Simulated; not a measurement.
Values are calculated unless marked as measured or tabulated.
The radium ion Ra2+ inside a hard spherical wall (all orbitals vanish at R), configuration held at [Rn] and not refilled when levels cross. Level of theory: scalar-relativistic Kohn-Sham, PBE, spin-polarised, spherical densities, finite nucleus; Fermi nuclear charge, rms radius 5.7211 fm (a radial shooting solver on a logarithmic mesh with Libxc functionals). Eigenvalues in eV for spin up, with the zero of energy where the potential of the charges vanishes at infinity; a dash marks a level that is unbound or too diffuse for the functional's potential to be trusted. A positive occupied level is held by the wall or, in an anion where self-interaction has pushed it up, behind a barrier. The pressure on the wall is -dE/dV.

| R (bohr) | E (hartree) | kinetic (hartree) | e(5p) | e(5d) | e(6s) | e(6p) | e(7s, empty) | e(6d, empty) | pressure (GPa) |
|---|---|---|---|---|---|---|---|---|---|
| free | -24962.3763 | 28827.135 | -172.06 | -81.610 | -47.193 | -28.664 | -12.583 | -11.675 | 0 |
| 20 | -24962.3763 | 28827.135 | -172.06 | -81.610 | -47.193 | -28.664 | -12.583 | -11.675 | < 0.0001 |
| 15 | -24962.3763 | 28827.135 | -172.06 | -81.610 | -47.193 | -28.664 | -12.583 | -11.675 | < 0.0001 |
| 10 | -24962.3763 | 28827.135 | -172.06 | -81.610 | -47.193 | -28.664 | -12.576 | -11.672 | < 0.0001 |
| 7 | -24962.3761 | 28827.137 | -172.05 | -81.602 | -47.186 | -28.657 | -12.198 | -11.534 | 0.0195 |
| 6 | -24962.3744 | 28827.160 | -171.99 | -81.544 | -47.138 | -28.609 | -11.268 | -11.168 | 0.296 |
| 5 | -24962.3564 | 28827.343 | -171.59 | -81.149 | -46.817 | -28.266 | -8.231 | -9.883 | 4.24 |
| 4 | -24962.1895 | 28828.614 | -169.41 | -79.055 | -45.130 | -26.259 | 2.121 | -5.185 | 60.0 |
| 3.5 | -24961.8175 | 28830.941 | -166.28 | -76.088 | -42.614 | -22.994 | 15.287 | 1.055 | 233 |
| 2 | -24944.3343 | 28906.382 | -120.23 | -31.951 | 20.020 | 60.290 | 239.51 | 120.20 | 27700 |

Time and hardware: 10 timed runs behind this took 0.3 to 0.35 s of wall time each (median 0.33 s), on one thread (processor not recorded).
